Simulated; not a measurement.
All-electron atom: Cf45+ in [Kr] 4d9 4f7 5f1 (not the ground configuration). Method: scalar-relativistic Kohn-Sham, PBE, spin-polarised, spherical densities, finite nucleus; open shells are filled with parallel spins first (spin-orbit coupling, left out, can overturn this in heavy ions); Fermi nuclear charge, rms radius 5.84 fm (estimated from 0.836 A^(1/3) + 0.57 fm); computed with a radial shooting solver on a logarithmic mesh with Libxc functionals.

Normalised radial functions P(r) = r R(r), r in bohr:

```
   r/bohr * 4s down, o 4f up, + 4f down (the largest magnitude, 2.24, reaches the edge; | marks zero, & curves that meet)
0.0006627                             &   *
 0.000863                             &   *
 0.001115                             &    *
  0.00144                             &    *
 0.001875                             &     *
 0.002422                             &      *
 0.003129                             &      *
 0.004074                             &       *
 0.005263                             &       *
 0.006798                             &      *
 0.008852                             &    *
  0.01143                             &  *
  0.01489                            *&
  0.01923                       *     &
  0.02484                   *         &
  0.03235                 *           &
  0.04179                   *         |&
  0.05398                          *  | &
  0.07029                             |   &   *
   0.0908                             |       &       *
   0.1173                             |           &  *
   0.1527                             |*                &
   0.1973            *                |                      &
   0.2548  *                          |                       &
   0.3318      *                      |                   &
   0.4286                 *           |            &
   0.5537                         *   |     &
    0.721                            *| &
   0.9314                             &
    1.203                             &
    1.567                             &
```

4s down: eigenvalue -3518.4 eV, 3 radial nodes at r = 0.0137, 0.0580, 0.156 bohr, <r> = 0.279 bohr, 90 % of the charge inside 0.397 bohr. 4f up: eigenvalue -2278.1 eV, 0 radial nodes, <r> = 0.281 bohr, 90 % of the charge inside 0.420 bohr. 4f down (empty): eigenvalue -2256.2 eV, 0 radial nodes, <r> = 0.282 bohr, 90 % of the charge inside 0.422 bohr.

The calculation behind this took 0.22 s (wall time) on one thread (processor not recorded).
